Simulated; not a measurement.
Results of a calculation; reference values are marked as such.
All-electron atom: Np III in [Rn] 5f5. Code: a radial shooting solver on a logarithmic mesh with Libxc functionals. Model: scalar-relativistic Kohn-Sham, LDA (Slater exchange, Perdew-Wang correlation), spin-unpolarised, spherical densities, finite nucleus; Fermi nuclear charge, rms radius 5.7436 fm.

Normalised radial functions P(r) = r R(r), r in bohr:

```
   r/bohr * 5s, o 6s, + 6d (the largest magnitude, 1.51, reaches the edge; | marks zero, & curves that meet)
 0.002221                             + o *
 0.003561                             + o  *
 0.005709                             + o  *
 0.009152                             + o *
  0.01467                             &
  0.02352                        *  o +
  0.03771                     *   o   |+
  0.06046                            *o +
  0.09771                             | +  o     *
   0.1566                             & *
   0.2511             *        o   +  |
   0.4026                             +    o *
   0.6455                             |    + o                   *
    1.035               o             +         *
    1.659              o     +        |*
     2.66                 +       o   *
    4.264                       +     &
    6.836                            +&
    10.96                             &
```

5s: eigenvalue -334.29 eV, 4 radial nodes at r = 0.0151, 0.0624, 0.162, 0.367 bohr, <r> = 0.653 bohr, 90 % of the charge inside 0.921 bohr. 6s: eigenvalue -60.500 eV, 5 radial nodes at r = 0.0151, 0.0622, 0.160, 0.352, 0.763 bohr, <r> = 1.45 bohr, 90 % of the charge inside 2.06 bohr. 6d (empty): eigenvalue -13.294 eV, 3 radial nodes at r = 0.153, 0.407, 1.05 bohr, <r> = 2.79 bohr, 90 % of the charge inside 4.18 bohr.

The calculation behind this took 0.15 s on one thread (processor not recorded).
